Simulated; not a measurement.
Energy profile

The step: C₂H₄BrCl (CC(Cl)Br) → C₂H₃Cl (C=CCl) + HBr; bonds formed: Br1–H8; bonds broken: Br1–C2, C5–H8 (atoms numbered as in the saddle structure below).

```csv
atom,x (Å),y (Å),z (Å)
Br1,-1.1239,-1.6925,1.4273
C2,0.0262,-0.2031,-0.7792
Cl3,1.2670,-1.1229,-1.3935
H4,-0.9501,-0.4178,-1.1955
C5,0.2241,0.7694,0.2145
H6,-0.5141,1.5695,0.2159
H7,1.2486,1.0600,0.4219
H8,-0.1779,0.0373,1.0885
```

Electronic energies by CCSD(T) at an estimated basis limit (MP2 extrapolated from triple and quadruple zeta, plus CCSD(T) − MP2 in triple zeta), on PBE0-D4/def2-TZVP structures; C2H4BrCl, closed shell; no counterpoise correction. Basis: def2-TZVPP and def2-QZVPP; cores frozen in the correlated methods. Filled d shells of the heavier atoms are correlated. The def2 sets are not built for correlating such inner shells, so the correlated values are less sure here. Extrapolation: Hartree–Fock as exp(−7.88 √X), correlation as X^−2.97.

(1) Give the profile in eV, counted from the start structure. (Judge from chemistry; the value comes from the calculation.)

The T1 diagnostic stays at or below 0.028. The T1 diagnostic is large here, which may signal multireference character or strong orbital relaxation, so CCSD(T) is less sure.

## Answers

(1) Computed:
| point | eV |
| --- | --- |
| start structure | 0.000 |
| saddle | 2.486 |
| end structure | 0.818 |
| separated: HBr (Br1, H8; singlet) + C2H3Cl (linked as [CH2][CH][Cl]; C2, Cl3, H4, C5, H6, H7; singlet) | 0.914 |

For scale, one of the runs: CCSD(T)/def2-TZVPP, 208 basis functions, launched by `dft run in.yaml --threads 4 --pin off --events-out ev --progress --plain --max-ram 9574MiB`. Time: 100 s of wall clock on 4 CPU threads of an Arm Neoverse V1; the host was shared. Peak host memory: 2.8 GiB.
